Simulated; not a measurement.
The structure below was handed to an optimiser as a first guess. S3Si2, start arrangement: trapezoid, atoms in the order S-S-S-Si-Si.

```xyz
5

S     -2.0842    -0.7253     0.0000
S     -1.0421     1.0880     0.0000
S      0.0000    -0.7253     0.0000
Si     1.0421     1.0880     0.0000
Si     2.0842    -0.7253     0.0000
```
Charge 0, spin multiplicity 1.

Calculation: PBE-D3(BJ)/def2-TZVP, restricted as run.

After 12 energy evaluations the energy has fallen by 114.6 kcal/mol and the atoms rearrange to a network that is planar, 5 bonds (1 S with 1 neighbour, 2 S with 2 neighbours, 1 Si with 2 neighbours, 1 Si with 3 neighbours). Against the start: No longer counted as bonds: S1–S3 (2.08 → 3.58 Å), S2–S3 (2.09 → 3.51 Å). The end point (Cs): first-order saddle, 52i cm⁻¹. The lowest imaginary mode moves mainly Si5, Si4, S3. The symmetry of the start probably held the run here.
Followed downhill from there, the structure relaxes by a further 1.69 kcal/mol and now the bonds are those of the previous point: three-dimensional, 5 bonds (1 S with 1 neighbour, 2 S with 2 neighbours, 1 Si with 2 neighbours, 1 Si with 3 neighbours) (now against before: sorted bond angles differing by up to 43°; S–Si–S–Si torsions 126° against 180°). The end point (C1): minimum.

Final geometry:
```xyz
5

S     -2.3586    -0.2535     0.3218
S     -1.2461     1.3486     0.0817
S      0.6089    -1.3891    -0.4016
Si     0.7295     0.8050    -0.6118
Si     2.2664    -0.5109     0.6105
```

Another start of this set ends 48.4 kcal/mol lower at this level (planar, 5 bonds (3 S with 2 neighbours, 2 Si with 2 neighbours); C2v). The multiplicity was held at 1; other spin states were not compared, and one may lie lower. Bonds are judged by distance (1.2 times the sum of covalent radii, 1.32 for bridging hydrogen, 1.5 where pieces are held stiffly; atoms across a flat four-ring of two O, N, S or halogen bridges, and doubly bridged s-block atoms, are not joined).
